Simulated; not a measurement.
Isolated molecules relaxed with PBE0-D4/def2-TZVP; ΔE leaves out vibrations. CCSD(T)/CBS adds triple-zeta CCSD(T) − MP2 to the extrapolated MP2 energy (def2 sets, frozen cores). This one scheme is used for every species. DFT in def2-TZVPP. B3LYP here is the variant with VWN-RPA as its local correlation; programs differ in this. Each species was taken in one conformer, which may not be the lowest.

Reaction (ligand exchange at the Si–C bond): `OC[SiH](O)S` + NH₃ → `N[SiH](O)S` + CH₃OH

```
         level  ΔE (kJ/mol)
     r2SCAN-D4        -70.3
       PBE0-D4        -68.3
       ωB97X-V        -72.0
       ωB97M-V        -71.4
           PBE        -64.7
          PBE0        -71.1
         B3LYP        -77.3
CCSD/CBS(def2)        -76.5
```

**Question.** What does CCSD(T)/CBS give? (An estimate is asked.)

**Answer.** The program gave: -73.0 kJ/mol. The listed levels differ from it by 2.7, 4.7, 1.0, 1.6, 8.3, 1.9, -4.3, -3.5 kJ/mol.

Largest T1 diagnostic among the species: 0.011.

From PBE to PBE0 (25 % exact exchange), in def2-TZVPP and without D4, ΔE moves by −6.4 kJ/mol. The D4 term adds +4.9 kJ/mol with B3LYP and +2.8 kJ/mol with PBE0; it sums over pairs of atoms, weighted by their polarisabilities, and B3LYP, whose exchange is more repulsive, gets the larger term. In def2-TZVPP, CCSD(T) changes the Hartree–Fock value by +21.5 kJ/mol (the triples alone add +3.5 kJ/mol) and MP2 changes it by +19.5 kJ/mol.

CCSD(T)/CBS has its own doubt, a few kJ/mol and more with outer-core shells, so smaller differences from it don't rank the levels.

Wall-clock times of runs on species here (4 to 11 atoms): PBE0-D4/def2-TZVPP single point (4 runs), 0.46 to 4.2 s each on 2 to 4 threads; B97M-V/def2-TZVPP single point (3 runs), 1.2 to 13 s each on 2 threads; PBE0-D4/def2-TZVP relaxation (4 runs), 2.4 to 42 s each on 2 to 4 threads; CCSD(T)/def2-TZVPP single point (4 runs), 1.6 s to 3.2 min each on 2 to 4 threads. They ran on various AMD EPYC and Arm Neoverse processors (where recorded). Some hosts were shared, and the program was a development build.
